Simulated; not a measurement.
SiC nanocrystals, H-capped: gap (eV) against size, from the program at PBE-D4/def2-SVP, gas phase, singlets. N counts the atoms other than H and halogen caps. The structures are stationary points that may keep the symmetry of their start.

```json
{"species": "C4H16Si6, cut from zinc blende", "geometry": "PBE-D4/def2-SVP", "N": "10", "N^(−1/3)": "0.464", "gap (eV)": "6.19"}
{"species": "C8H24Si9, cut from zinc blende", "geometry": "PBE-D4/def2-SVP", "N": "17", "N^(−1/3)": "0.389", "gap (eV)": "5.39"}
{"species": "C9H28Si13, cut from zinc blende", "geometry": "PBE-D4/def2-SVP", "N": "22", "N^(−1/3)": "0.357", "gap (eV)": "4.96"}
{"species": "C13H30Si13, cut from zinc blende", "geometry": "PBE-D4/def2-SVP", "N": "26", "N^(−1/3)": "0.338", "gap (eV)": "5.07"}
```

Question: Fit a straight line in N^(−1/3) and predict the value for C16H36Si16, cut from zinc blende (N = 32, PBE-D4/def2-SVP geometry).

Answer: With x = N^(−1/3) and y = gap (eV): mean x = 0.387, mean y = 5.402; Σ(x − x̄)(y − ȳ) = 0.09018, Σ(x − x̄)² = 0.009234; slope b = 9.766, intercept a = ȳ − b·x̄ = 1.623. The residuals of the fitted rows reach 0.15. At x = 0.315 the line gives 1.623 + (9.766 × 0.315) = 4.70; the run gave 4.81, 0.11 more than the line. R² of the fitted rows is 0.95. The intercept, 1.623 eV, is the line's value for infinite size, a rough extrapolation from members this small. The gap is the Kohn–Sham HOMO–LUMO difference.

Cost: 22 timed runs behind this (inputs of 26 to 68 atoms) took 3.8 to 92 s of wall time each (median 15 s), on 2 to 4 threads of AMD EPYC 7R13 or Arm Neoverse V1, plus one NVIDIA H100 GPU for 16 of the runs. The hosts and some GPUs were shared, so the times are rough. The program was a development build.
